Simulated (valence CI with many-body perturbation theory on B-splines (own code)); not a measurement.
## A CI+MBPT run for Cn C

Calculated by valence CI with perturbative core correlation (CI+MBPT): three valence electrons over a frozen Dirac-Fock core [Ne], radial functions for each j: 6 s, 6 p, 5 d, 3 f, 1 g, with the one-electron correlation potential Σ1 (screened to all orders), the two-electron term Σ2, the three-electron term Σ3, Breit, model QED; selected single and double excitations, second order for the rest, scaled by the run's own slope (own B-spline code, finite nucleus).

Command, and the settings that its task file holds:

```sh
python run_cv.py task.json out
```

```
atom Cn  Z=112  mass_number=285  rms_radius_fm=6.0716
core [Ne]
valence 3s2 3p1
avg = 1
basis = S
breit = 1
cap = 10000
capref = 1200
cscale = 1
de = 0.0
dress = 0
ecut = 17340
eps = 2e-08
extrap = 1
h = 0.27
hh = 1
l2 = 3
lcore = 6
maxit = 60
n2 = 2
natural = 1
nlev = 20
nno = [3, 3, 3, 2, 1]
nroot = 26
nsp = [3, 3, 2, 1, 0]
pt2 = 1
qed = 1
rpa = 1
s1 = 1
s2 = 1
s3 = 1
screen = 1
tol = 2e-05
whole = 1
```

It took 6.6 s on 1 thread of Arm Neoverse V1 (shared host).

Log. The first blocks belong to the next ion, which gives the ionisation energy. Fields: 2J, parity (1 odd), roots, reference size, generating configurations, candidates as configurations/state functions, variational space P, stored matrix elements, Davidson steps; e2 is the range of second-order energies in hartree. The first line gives the box (bohr), its intervals, the orbitals and the steps of their self-consistent field. Window is the range of levels sought, series limit the energy at which the first omitted orbital would enter, core excitation an estimate of the first excitation out of the core, left out the lowest levels not solved, and shifts from estimates the range by which levels moved from their first estimate, all in cm⁻¹.

```
rmax 0.8 intervals 52 orbitals 36 references ['3s2 3p', '3s2 3d', '3s 3p2', '3s 3p 3d', '3p3'] scf 2 t 0.6
2J=0 par=0 roots 2 ref 15 generators 2 cand 92/92 P 107/107 nnz 0 it 0
   second order: generators 4 cand 0/0 e2 -0.00000 -0.00000
2J=0 par=1 roots 2 ref 11 generators 2 cand 73/73 P 84/84 nnz 0 it 0
   second order: generators 2 cand 0/0 e2 -0.00000 -0.00000
2J=2 par=1 roots 2 ref 28 generators 3 cand 188/188 P 214/214 nnz 0 it 0
2J=2 par=1 roots 2 ref 28 generators 3 cand 2/2 P 216/216 nnz 0 it 0
   second order: generators 4 cand 0/0 e2 -0.00000 -0.00000
reference levels 436, estimated 89, window 51168722 1/cm; series limit 111847885, core excitation 148341813
2J=1 par=1 roots 3 ref 38 generators 4 cand 42/53 P 1095/1623 nnz 0 it 3
2J=1 par=1 roots 3 ref 38 generators 5 cand 55/88 P 1110/1642 nnz 0 it 3
   second order: generators 7 cand 40/69 e2 -0.00000 -0.00000
2J=1 par=0 roots 4 ref 42 generators 6 cand 86/105 P 1182/1757 nnz 0 it 3
2J=1 par=0 roots 4 ref 42 generators 7 cand 51/62 P 1203/1781 nnz 0 it 4
   second order: generators 8 cand 30/38 e2 -0.00000 -0.00000
2J=3 par=1 roots 6 ref 61 generators 6 cand 134/279 P 1285/2664 nnz 1.1e+06 it 4
2J=3 par=1 roots 6 ref 61 generators 9 cand 90/176 P 1311/2725 nnz 1.2e+06 it 4
   second order: generators 12 cand 64/115 e2 -0.00000 -0.00000
2J=3 par=0 roots 6 ref 65 generators 6 cand 84/150 P 1282/2651 nnz 1.1e+06 it 3
2J=3 par=0 roots 6 ref 65 generators 10 cand 94/173 P 1298/2685 nnz 1.2e+06 it 4
   second order: generators 12 cand 78/139 e2 -0.00000 -0.00000
2J=5 par=0 roots 5 ref 63 generators 7 cand 237/541 P 1253/2800 nnz 1.3e+06 it 4
2J=5 par=0 roots 5 ref 63 generators 9 cand 138/303 P 1290/2874 nnz 1.4e+06 it 4
   second order: generators 11 cand 101/229 e2 -0.00000 -0.00000
2J=5 par=1 roots 4 ref 55 generators 5 cand 227/539 P 1231/2775 nnz 1.3e+06 it 3
2J=5 par=1 roots 4 ref 55 generators 5 cand 139/317 P 1269/2877 nnz 1.4e+06 it 3
   second order: generators 8 cand 101/215 e2 -0.00000 -0.00000
2J=7 par=1 roots 2 ref 36 generators 3 cand 201/455 P 1052/2322 nnz 0 it 3
2J=7 par=1 roots 2 ref 36 generators 4 cand 148/334 P 1084/2393 nnz 0 it 3
   second order: generators 4 cand 116/263 e2 -0.00000 -0.00000
left out: unestimated 74327177, estimated 54205344, shifts from estimates -0 to 1
operators 0.5
```

The Davidson iterations converged.

No measured spectrum was set against this ion. As an estimate, large intervals hold to a few tenths of a per cent, small ones and those within an open d or f shell to about a per cent. The start configuration was taken from a lighter ion of the sequence.

```
Valence energy                            : -2208.216 hartree
Ionisation energy                         : 19601 eV
Reference configurations for the orbitals : 3s2 3p, 3s2 3d, 3s 3p2, 3s 3p 3d, 3p3
Radial orbitals                           : 36
Box radius                                : 0.8429 bohr
Largest variational space                 : 2877
Lowest levels                             : (3s^2 3p1/2) J=1/2 0.0, (3s 3p1/2^2) J=1/2 327.6, (3s^2 3p3/2) J=3/2 3027.9, (3s 3p1/2 3p3/2) J=3/2 [a] 3296.7, (3s 3p1/2 3p3/2) J=5/2 3328.9, (3s 3p1/2 3p3/2) J=3/2 [b] 3353.2, (3s 3p1/2 3p3/2) J=1/2 3380.7, (3s^2 3d3/2) J=3/2 3438.7, (3s 3p1/2 3d3/2) J=3/2 [a] 3649.1, (3s 3p1/2 3d3/2) J=5/2 3684.8, (3p1/2^2 3p3/2) J=3/2 3687.9, (3s 3p1/2 3d3/2) J=1/2 3738.1, (3s 3p1/2 3d3/2) J=3/2 [b] 3764.0, (3s^2 3d5/2) J=5/2 3959.6 eV
```

Levels are named by their leading jj configuration (3d3/2^4 stands for four electrons in 3d with j = 3/2), which in mixed levels can hold well under half, so a name can repeat and another be missing. Letters in brackets count levels of one name in rising energy.
